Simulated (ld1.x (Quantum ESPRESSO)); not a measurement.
## LDA (PZ) ultrasoft dataset for La, scalar-relativistic all-electron reference.

ld1.x (Quantum ESPRESSO) 7.5 was run on this input:

```
&input
   title='La', zed=57., rel=1, dft='PZ', iswitch=3,
   config='[Xe] 4f0 5d1 6s2 6p0',
   nld=4, rlderiv=4.55, eminld=-2.0, emaxld=5.0, deld=0.02
 /
 &inputp
   pseudotype=3, tm=.true., lloc=-2, rcloc=1.65,
   nlcc=.true., new_core_ps=.true., rcore=1.00,
   which_augfun='PSQ', rmatch_augfun=2.05,
   file_pseudopw='La.UPF', file_wfcaegen='ae.wfc', file_wfcncgen='nc.wfc', file_beta='beta', file_chi='chi', file_wfcusgen='us.wfc'
 /
8
6S  1  0   2.00   0.00  2.70  3.50  0.0
6S  1  0   0.00   0.60  2.70  3.50  0.0
6P  2  1   0.00   0.00  3.20  3.70  0.0
6P  2  1   0.00   1.00  3.20  3.70  0.0
5D  3  2   1.00   0.00  3.00  4.20  0.0
5D  3  2   0.00   0.75  3.00  4.20  0.0
4F  4  3   0.00   0.00  1.95  2.05  0.0
4F  4  3   0.00   1.05  1.95  2.05  0.0
 &test
   configts(1)='4f0 5d1 6s2 6p0'
 /
```

Command:

```bash
ld1.x < La.in > La.out
```

Output (shortened: banner, matrices, multipoles, cross overlaps and the repeated all-electron block are left out):

```
[... start of the log left out ...]
     s(4D/4D) =  1.000000  <r> =   0.7681  <r2> =    0.6844  r(max) =   0.6750
     s(4F/4F) =  1.000000  <r> =   1.1766  <r2> =    1.8599  r(max) =   0.7460
     s(5D/5D) =  1.000000  <r> =   2.9968  <r2> =   10.8087  r(max) =   2.2411
     s(6S/6S) =  1.000000  <r> =   4.3731  <r2> =   21.6371  r(max) =   3.7414
     s(6P/6P) =  1.000000  <r> =   5.8884  <r2> =   39.5939  r(max) =   4.9256

     ------------------------ End of All-electron run ------------------------

     --------------------- Generating US pseudopotential ---------------------

      Generating local potential from pseudized AE potential:
      Matching radius rcloc =   1.6500
      Enforcing V''(0)=0 (lloc=-2)

      Local pseudo, rcloc= 1.660 Estimated cut-off energy=    11.37 Ry

      Computing core charge for nlcc:

       r > 1.01 : true rho core
      Core charge pseudized with two Bessel functions
      Integrated core pseudo-charge :  31.45
      Wfc-us  6S rcutus= 3.515  Estimated cut-off energy=     9.88 Ry
      Wfc-us  6S rcutus= 3.515  Estimated cut-off energy=     4.85 Ry
      Wfc-us  6P rcutus= 3.695  Estimated cut-off energy=    12.31 Ry
      Wfc-us  6P rcutus= 3.695  Estimated cut-off energy=     6.64 Ry
      Wfc-us  5D rcutus= 4.187  Estimated cut-off energy=     6.71 Ry
      Wfc-us  5D rcutus= 4.187  Estimated cut-off energy=     5.95 Ry
      Wfc-us  4F rcutus= 2.028  Estimated cut-off energy=    38.85 Ry
      Wfc-us  4F rcutus= 2.028  Estimated cut-off energy=    32.91 Ry

 %%%%%%%%%%%%%%%%%%%%%%%%%%%%%%%%%%%%%%%%%%%%%%%%%%%%%%%%%%%%%%%%%%%%%%%%%%%%%%
     Error in routine find_q (1):
     problem finding q
 %%%%%%%%%%%%%%%%%%%%%%%%%%%%%%%%%%%%%%%%%%%%%%%%%%%%%%%%%%%%%%%%%%%%%%%%%%%%%%

     stopping ...
```

The run stopped because no Bessel wave vectors were found that match the logarithmic derivative at the chosen radius.

The run took about 0.22 s on one core of a shared server CPU.
